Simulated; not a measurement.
Correlation energies from several functionals, in hartree. Species: Cr [Ar] 3d5 4s1; F2+ [He] 2s2 2p3; Co24+ [He] 2s1; Fe3+ [Ar] 3d5; Fr [Rn] 7s1. All-electron calculation, non-relativistic Kohn-Sham, exchange-only PBE, spin-polarised, spherical densities, point nucleus. Program: a radial shooting solver on a logarithmic mesh with Libxc functionals. Every spin shell is full or empty, so the densities are truly spherical. Functionals are evaluated on that one density, not self-consistently.

functional        Cr       F2+      Co24+      Fe3+       Fr
PW92         -1.9346  -0.48613   -0.31702   -2.0219  -9.0754
VWN5         -1.9443  -0.48895   -0.31791   -2.0322  -9.1113
PZ           -1.9246  -0.47801   -0.31715   -2.0099  -9.0861
Wigner       -1.1072  -0.27776   -0.11885   -1.1356  -4.6654
Chachiyo     -1.8980  -0.47017   -0.31391   -1.9830  -8.9789
PBE         -0.98094  -0.19366  -0.058842   -1.0250  -5.3656
P86          -1.1147  -0.21367   -0.18035   -1.1605  -6.0343
OP (B88)    -0.96557  -0.22013  -0.089300   -1.0187  -4.6114
TPSS        -0.98098  -0.19910  -0.057255   -1.0290  -5.3617
revTPSS     -0.99982  -0.20643  -0.059191   -1.0458  -5.4074
SCAN        -0.99023  -0.19573  -0.062007   -1.0181  -5.3960
r2SCAN      -0.99912  -0.19706  -0.062146   -1.0255  -5.4165
Tao-Mo      -0.92159  -0.16720  -0.041615  -0.96779  -5.2463

Cost: 5 timed runs behind this took 0.05 to 0.23 s of wall time each (median 0.1 s), on one thread (processor not recorded).
